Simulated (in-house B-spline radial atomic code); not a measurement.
RPA and G0W0 for the francium ion Fr⁸⁺, [Xe] 4f14 5d10 6s1, highest spin, as one setting changes: the highest l of the empty states. Start: r2SCAN. A dash marks a level of low quasi-particle weight. Computed with an all-electron radial atomic-structure program (B-spline basis): all electrons, scalar-relativistic (spin-free one-electron X2C), finite nucleus, each spin shell either full or empty, empty states to the listed l with an (l + 1/2)⁻⁴ tail; G0W0 by contour deformation at full frequency.

Without the two-electron picture change, the correlation of inner shells comes somewhat too large for so heavy an element.

```json
{"highest l of the empty states": "5", "RPA summed (Eh)": "-6.1787", "RPA extrapolated (Eh)": "-7.2895", "G0W0 level (eV)": "6s up -123.55"}
{"highest l of the empty states": "6", "RPA summed (Eh)": "-6.5877", "RPA extrapolated (Eh)": "-7.2901", "G0W0 level (eV)": "6s up -123.51"}
{"highest l of the empty states": "7", "RPA summed (Eh)": "?", "RPA extrapolated (Eh)": "?", "G0W0 level (eV)": "?"}
{"highest l of the empty states": "8", "RPA summed (Eh)": "-6.9376", "RPA extrapolated (Eh)": "-7.2391", "G0W0 level (eV)": "6s up -123.49"}
{"highest l of the empty states": "9", "RPA summed (Eh)": "-7.0129", "RPA extrapolated (Eh)": "-7.2164", "G0W0 level (eV)": "6s up -123.49"}
{"highest l of the empty states": "10", "RPA summed (Eh)": "?", "RPA extrapolated (Eh)": "?", "G0W0 level (eV)": "?"}
{"highest l of the empty states": "11", "RPA summed (Eh)": "-7.0896", "RPA extrapolated (Eh)": "-7.1903", "G0W0 level (eV)": "6s up -123.49"}
```

**Question.** What belongs in the row for 10?

**Answer.** RPA summed (Eh): -7.0596; RPA extrapolated (Eh): -7.201; G0W0 level (eV): 6s up -123.49.

**Question.** What belongs in the row for 7?

**Answer.** RPA summed (Eh): -6.8105; RPA extrapolated (Eh): -7.266; G0W0 level (eV): 6s up -123.50.

Time and hardware: 7 timed runs behind this took 6.6 to 13 s of wall time each (median 9.8 s), on one thread of Arm Neoverse N1. The hosts were shared, so the times are rough.
